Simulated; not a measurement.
Calculated with an electronic-structure code (gas phase, PBE0-D4/def2-TZVP geometries, no zero-point term in ΔE). CCSD(T)/CBS is the MP2 limit (def2-TZVPP, def2-QZVPP) plus CCSD(T) − MP2 in def2-TZVPP, frozen cores. This one scheme is used for every species. DFT in def2-TZVPP. For Mg outer-core shells are correlated without core-valence functions, which leaves a few kJ/mol of doubt a bond. Each species was taken in one conformer, which may not be the lowest.

`[CH3][Mg][N](C)C` + CH₃OH → `C[O][Mg][CH3]` + `CNC`  (ligand exchange at a Mg–N bond)

(1) Is it downhill or uphill in electronic energy at CCSD(T)/CBS, and by how much? (An estimate is asked.)

(2) What do these levels give: BLYP-D4, r2SCANh-D4, BHLYP-D4, BLYP, PBE0, MP2/def2-TZVPP? (An estimate is asked.)

Largest T1 diagnostic among the species: 0.010.

Answers

(1) Computed: Downhill: ΔE = -0.80 eV.

(2) The program gave: BLYP-D4 -0.80, r2SCANh-D4 -0.83, BHLYP-D4 -0.87, BLYP -0.85, PBE0 -0.81, MP2/def2-TZVPP -0.78 eV.

At CCSD(T), def2-SVP lies −0.08 eV from the extrapolated value and def2-TZVPP +0.03 eV. From BLYP to BHLYP (50 % exact exchange), in def2-TZVPP and without D4, ΔE moves by −0.06 eV.

Wall times of runs on species here (6 to 14 atoms): BLYP-D4/def2-TZVPP single point (4 runs), 1.2 to 2.9 s each; CCSD(T)/def2-SVP single point (4 runs), 0.55 to 14 s each; MP2/def2-QZVPP single point (3 runs), 12 to 33 s each; PBE0-D4/def2-TZVP vibrational analysis (4 runs), 29 s to 3.7 min each. They ran on 2 to 4 threads (processor not recorded). The program was a development build.
